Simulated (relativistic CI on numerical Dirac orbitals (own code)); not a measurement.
**Energy levels of Ra41+**

Method of calculation: Dirac-Coulomb-Breit CI, separate exchange-only KLI orbitals for each configuration, model QED (radiative potential, 1s self-energy scaled to tabulated hydrogen-like ionisation energies), unscaled Slater integrals (own radial code, finite nucleus).

Configurations in the expansion (outside the closed core [Ar] 3d10): 4s²4p⁶4d¹⁰4f, 4s²4p⁶4d⁹4f², 4s²4p⁶4d¹⁰5s, 4s²4p⁵4d¹⁰4f², 4s²4p⁶4d¹⁰5p, 4s4p⁶4d¹⁰4f², 4s²4p⁶4d¹⁰5d, 4s²4p⁶4d⁹4f5s, 4s²4p⁶4d¹⁰5f, 4s²4p⁶4d⁹4f5p, 4s²4p⁶4d¹⁰5g, 4s²4p⁶4d¹⁰6s, 4s²4p⁶4d¹⁰6p, 4s²4p⁵4d¹⁰4f5s, 4s²4p⁶4d⁹4f5f, 4s²4p⁶4d¹⁰6d, 4s²4p⁶4d¹⁰6f, 4s²4p⁶4d¹⁰7s, 4s4p⁶4d¹⁰5s², 4s²4p⁵4d¹⁰4f5d, 4s²4p⁶4d¹⁰7p, 4p⁶4d¹⁰4f³, 4p⁶4d⁹4f⁴, 4p⁵4d¹⁰4f⁴. Double excitations out of closed p, d and f shells are left out; levels of such configurations are missing from the list, as are those of other unlisted configurations, and high levels can miss mixing partners. These lack a partner that the ground configuration has and come out too high: 4s²4p⁶4d⁹4f5s, 4s²4p⁶4d⁹4f5p, 4s²4p⁵4d¹⁰4f5s, 4s²4p⁶4d⁹4f5f, 4s²4p⁵4d¹⁰4f5d.

The lowest level is 4s²4p⁶4d¹⁰4f ²F°5/2, with 100 % of that term; Hund's rules for 4s²4p⁶4d¹⁰4f give ²F° with J = 5/2, in agreement.

| No. | Configuration | Term | J | E (cm⁻¹) | % | Landé g | Lifetime (s) | jj configuration (%) |
| --- | --- | --- | --- | --- | --- | --- | --- | --- |
| 1 | 4s²4p⁶4d¹⁰4f | ²F° | 5/2 | 0 | 100 | 0.851 |  | 4f5/2 (100) |
| 2 | 4s²4p⁶4d¹⁰4f | ²F° | 7/2 | 93825 | 100 | 1.138 | 1.05e-04 | 4f7/2 (100) |
| 3 | 4s²4p⁶4d⁹4f² | ⁴F | 3/2 | 2116882 | 89 | 0.450 | 4.69e-09 | 4d5/2^5 4f5/2^2 (89) |
| 4 | 4s²4p⁶4d⁹4f² | ⁴F | 5/2 | 2120383 | 45 | 0.915 | 3.72e-09 | 4d5/2^5 4f5/2^2 (94) |
| 5 | 4s²4p⁶4d⁹4f² | ⁴G | 7/2 | 2145089 | 38 | 1.002 | 4.83e-09 | 4d5/2^5 4f5/2^2 (90) |
| 6 | 4s²4p⁶4d⁹4f² | ²K | 13/2 | 2165669 | 44 | 0.971 | 6.44e+00 | 4d5/2^5 4f5/2^2 (98) |
| 7 | 4s²4p⁶4d⁹4f² | ⁴H | 9/2 | 2177456 | 35 | 0.992 | 1.80e-08 | 4d5/2^5 4f5/2^2 (94) |
| 8 | 4s²4p⁶4d⁹4f² | ⁴G | 5/2 | 2182156 | 24 | 1.027 | 2.98e-09 | 4d5/2^5 4f5/2^2 (90) |
| 9 | 4s²4p⁶4d⁹4f² | ⁴I | 11/2 | 2192768 | 32 | 0.971 | 4.66e-03 | 4d5/2^5 4f5/2^2 (97) |
| 10 | 4s²4p⁶4d⁹4f² | ⁴D | 3/2 | 2205685 | 43 | 1.096 | 6.74e-10 | 4d5/2^5 4f5/2^2 (84) |
| 11 | 4s²4p⁶4d⁹4f² | ⁴F | 7/2 | 2207368 | 40 | 1.177 | 2.65e-09 | 4d5/2^5 4f5/2 4f7/2 (94) |
| 12 | 4s²4p⁶4d⁹4f² | ⁴G | 7/2 | 2213153 | 40 | 1.031 | 8.47e-09 | 4d5/2^5 4f5/2^2 (86) |
| 13 | 4s²4p⁶4d⁹4f² | ⁴P | 1/2 | 2224343 | 56 | 1.683 | 5.69e-05 | 4d5/2^5 4f5/2^2 (82) |
| 14 | 4s²4p⁶4d⁹4f² | ⁴F | 9/2 | 2226532 | 49 | 1.213 | 1.36e-09 | 4d5/2^5 4f5/2 4f7/2 (84) |
| 15 | 4s²4p⁶4d⁹4f² | ⁴F | 5/2 | 2234767 | 40 | 0.949 | 1.09e-10 | 4d5/2^5 4f5/2 4f7/2 (88) |
| 16 | 4s²4p⁶4d⁹4f² | ⁴K | 15/2 | 2235953 | 72 | 1.084 | 1.21e-04 | 4d5/2^5 4f5/2 4f7/2 (100) |
| 17 | 4s²4p⁶4d⁹4f² | ⁴H | 9/2 | 2240131 | 28 | 1.016 | 1.40e-08 | 4d5/2^5 4f5/2^2 (87) |
| 18 | 4s²4p⁶4d⁹4f² | ⁴H | 11/2 | 2250374 | 48 | 1.164 | 1.05e-04 | 4d5/2^5 4f5/2 4f7/2 (95) |
| 19 | 4s²4p⁶4d⁹4f² | ⁴D | 7/2 | 2250413 | 37 | 1.118 | 1.21e-09 | 4d5/2^5 4f5/2 4f7/2 (94) |
| 20 | 4s²4p⁶4d⁹4f² | ⁴H | 13/2 | 2261161 | 45 | 1.138 | 2.56e-04 | 4d5/2^5 4f5/2 4f7/2 (96) |
| 21 | 4s²4p⁶4d⁹4f² | ²F | 5/2 | 2270701 | 32 | 1.088 | 1.22e-09 | 4d5/2^5 4f5/2 4f7/2 (91) |
| 22 | 4s²4p⁶4d⁹4f² | ⁴K | 17/2 | 2271439 | 56 | 1.120 | 1.61e-03 | 4d5/2^5 4f5/2 4f7/2 (80) |
| 23 | 4s²4p⁶4d⁹4f² | ²H | 9/2 | 2273945 | 46 | 0.995 | 1.00e-08 | 4d5/2^5 4f5/2 4f7/2 (96) |
| 24 | 4s²4p⁶4d⁹4f² | ⁴I | 13/2 | 2283733 | 42 | 1.058 | 6.51e-05 | 4d5/2^5 4f5/2 4f7/2 (99) |
| 25 | 4s²4p⁶4d⁹4f² | ⁴G | 9/2 | 2285787 | 45 | 1.106 | 3.73e-09 | 4d5/2^5 4f5/2 4f7/2 (91) |
| 26 | 4s²4p⁶4d⁹4f² | ²H | 11/2 | 2286072 | 31 | 1.060 | 7.47e-05 | 4d5/2^5 4f5/2 4f7/2 (97) |
| 27 | 4s²4p⁶4d⁹4f² | ²D | 3/2 | 2286845 | 65 | 0.960 | 2.98e-10 | 4d5/2^5 4f5/2 4f7/2 (89) |
| 28 | 4s²4p⁶4d⁹4f² | ²G | 7/2 | 2290994 | 33 | 1.082 | 2.24e-10 | 4d5/2^5 4f5/2 4f7/2 (83) |
| 29 | 4s²4p⁶4d⁹4f² | ⁴D | 1/2 | 2293436 | 42 | 0.837 | 6.03e-06 | 4d5/2^5 4f5/2 4f7/2 (93) |
| 30 | 4s²4p⁶4d⁹4f² | ⁴D | 5/2 | 2303469 | 35 | 1.209 | 6.75e-11 | 4d5/2^5 4f5/2^2 (59) |
| 31 | 4s²4p⁶4d⁹4f² | ⁴P | 3/2 | 2315721 | 36 | 1.122 | 7.42e-11 | 4d5/2^5 4f5/2 4f7/2 (90) |
| 32 | 4s²4p⁶4d⁹4f² | ⁴H | 11/2 | 2319094 | 52 | 1.133 | 4.75e-05 | 4d5/2^5 4f5/2 4f7/2 (92) |
| 33 | 4s²4p⁶4d⁹4f² | ²G | 9/2 | 2330833 | 42 | 1.053 | 2.17e-10 | 4d5/2^5 4f5/2 4f7/2 (91) |
| 34 | 4s²4p⁶4d⁹4f² | ⁴D | 7/2 | 2333023 | 29 | 1.133 | 2.31e-10 | 4d5/2^5 4f5/2 4f7/2 (89) |
| 35 | 4s²4p⁶4d⁹4f² | ²L | 17/2 | 2338381 | 56 | 1.105 | 7.63e-05 | 4d5/2^5 4f7/2^2 (80) |
| 36 | 4s²4p⁶4d⁹4f² | ⁴I | 15/2 | 2339262 | 64 | 1.141 | 1.93e-04 | 4d5/2^5 4f5/2 4f7/2 (55) |
| 37 | 4s²4p⁶4d⁹4f² | ²I | 13/2 | 2345344 | 54 | 1.124 | 7.86e-05 | 4d5/2^5 4f7/2^2 (67) |
| 38 | 4s²4p⁶4d⁹4f² | ²F | 7/2 | 2346301 | 43 | 1.112 | 5.85e-10 | 4d5/2^5 4f7/2^2 (81) |
| 39 | 4s²4p⁶4d⁹4f² | ²D | 5/2 | 2352883 | 33 | 1.148 | 2.66e-11 | 4d5/2^5 4f5/2 4f7/2 (51) |
| 40 | 4s²4p⁶4d⁹4f² | ²H | 11/2 | 2358652 | 48 | 1.106 | 1.37e-05 | 4d5/2^5 4f5/2 4f7/2 (51) |
| 41 | 4s²4p⁶4d⁹4f² | ⁴F | 9/2 | 2365919 | 39 | 1.133 | 2.04e-10 | 4d5/2^5 4f5/2 4f7/2 (81) |
| 42 | 4s²4p⁶4d⁹4f² | ⁴G | 5/2 | 2368402 | 33 | 0.909 | 5.76e-12 | 4d5/2^5 4f5/2 4f7/2 (61) |
| 43 | 4s²4p⁶4d⁹4f² | ²H | 11/2 | 2369363 | 50 | 1.116 | 2.64e-05 | 4d5/2^5 4f7/2^2 (88) |
| 44 | 4s²4p⁶4d⁹4f² | ⁴F | 7/2 | 2376329 | 45 | 1.169 | 4.69e-11 | 4d5/2^5 4f5/2 4f7/2 (83) |
| 45 | 4s²4p⁶4d⁹4f² | ⁴H | 13/2 | 2377686 | 48 | 1.131 | 9.16e-05 | 4d5/2^5 4f5/2 4f7/2 (50) |

Energies count from the lowest computed level; ° marks odd parity; lifetimes are radiative, by E1, M1, E2, M2, E3 decay to levels of this space only. Filled j subshells are mostly left out of the jj labels.

The mean weight of the leading LS term, summed over parents, in these 45 levels is 47 %, and that of the leading jj configuration (from the same eigenvectors) 85 %, so jj coupling describes them better and the LS labels are nominal.

At this charge energies of transitions that change n are usually good to better than 1 %, and those within a shell (Δn = 0) to a few per cent.

LS names give the leading component of a level, which can be under half, so a name can repeat, a term be missing and a line seem to break the LS rules.

Time and hardware: the run behind this took 2.3 s of wall time on one thread of Arm Neoverse V2. The host was shared, so the time is rough.
